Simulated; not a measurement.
# Ligand exchange: C2H4F2Si + C3H8Si → C2H6F2Si2 + C3H6

Species: C2H4F2Si `C=C[SiH](F)F`, singlet; C3H8Si (prop-2-enylsilane) `C=CC[SiH3]`, singlet; C2H6F2Si2 `C=C[Si](F)(F)[SiH3]`, singlet; C3H6 (propene) `C=CC`, singlet. The partners trade H for SiH3: Si–H and C–SiH3 bonds give way to Si–SiH3 and C–H.

Shapes, held fixed at every level: PBE0-D4/def2-TZVP. Flexible molecules stand in one conformer, not always the lowest. Programs: an electronic-structure code. Electronic energies: no zero-point or thermal term.

Q: Estimate ΔE of this reaction.

A: The highest level, CCSD(T)/CBS estimate, gives ΔE = -0.5 kJ/mol; the levels span -16.9 to +6.8. That is about zero within the method's error. They disagree on the sign: 4 of 8 are positive. The column of differences is taken from that level and isn't an error. No measured value is set beside it here. The CBS estimate extrapolates MP2 from def2-TZVPP and def2-QZVPP and adds CCSD(T) − MP2 in the triple-zeta set, cores frozen.

```json
{"level": "HF/def2-TZVPP", "kind": "Hartree–Fock", "ΔE (kJ/mol)": "+1.5", "less CCSD(T)/CBS estimate": "+2.0"}
{"level": "PBE-D4/def2-TZVPP", "kind": "GGA", "ΔE (kJ/mol)": "-16.9", "less CCSD(T)/CBS estimate": "-16.4"}
{"level": "r2SCAN-D4/def2-TZVPP", "kind": "meta-GGA", "ΔE (kJ/mol)": "-8.4", "less CCSD(T)/CBS estimate": "-7.9"}
{"level": "B2PLYP/def2-TZVPP", "kind": "double hybrid", "ΔE (kJ/mol)": "-3.0", "less CCSD(T)/CBS estimate": "-2.5"}
{"level": "MP2/def2-TZVPP", "kind": "perturbation theory", "ΔE (kJ/mol)": "+6.8", "less CCSD(T)/CBS estimate": "+7.3"}
{"level": "CCSD(T)/def2-TZVPP", "kind": "coupled cluster or CI", "ΔE (kJ/mol)": "+0.1", "less CCSD(T)/CBS estimate": "+0.6"}
{"level": "CCSD/def2-TZVPP", "kind": "coupled cluster or CI", "ΔE (kJ/mol)": "+0.5", "less CCSD(T)/CBS estimate": "+1.0"}
{"level": "CCSD(T)/CBS estimate", "kind": "coupled cluster or CI", "ΔE (kJ/mol)": "-0.5", "less CCSD(T)/CBS estimate": "0.0"}
```

Cost: 18 of the runs behind this (inputs of 9 to 12 atoms) needed 1.1 s to 3.7 min of wall time each (median 4.3 s), on 2 threads of AMD EPYC 7R13 (where recorded), plus one NVIDIA H100 GPU for 4 of the runs. Of these: PBE-D4/def2-TZVPP single point (4 runs, 9 to 12 atoms), 1.1 to 4.1 s each on 2 threads, plus one NVIDIA H100 GPU for one of the runs; PBE0-D4/def2-TZVP vibrational analysis (2 runs, 9 atoms), 38 s to 3.5 min each on 2 threads. This isn't a like-for-like benchmark. Some hosts and some GPUs were shared, so the times are rough. The program was a development build.
